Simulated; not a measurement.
Harmonic frequencies (cm⁻¹) at PBE0-D4/def2-TZVP from the program: 51, 72, 121, 152, 174, 315, 389, 429, 445, 521, 619, 647, 692, 728, 745, 875, 886, 921, 938, 1275, 1449, 1452, 2148, 2194, 2202, 2206, 2216, 3053, 3141, 3143.

Each molecule was computed in one conformer, which needn't be the lowest.

(1) Which molecule is it?
A. `C=C=C(N)[SiH3]`
B. `C[SiH2][Te][SiH3]`
C. `C[SiH2][SiH2][TeH]`
D. `[SiH3]C[Te][SiH3]`

Answers

(1) C.

Wall-clock times of runs on species here: PBE0-D4/def2-TZVP vibrational analysis (4 runs), 60 s to 3.7 min each. They ran on 4 threads of various AMD EPYC and Intel Xeon processors (where recorded). Some shared hosts; development build.
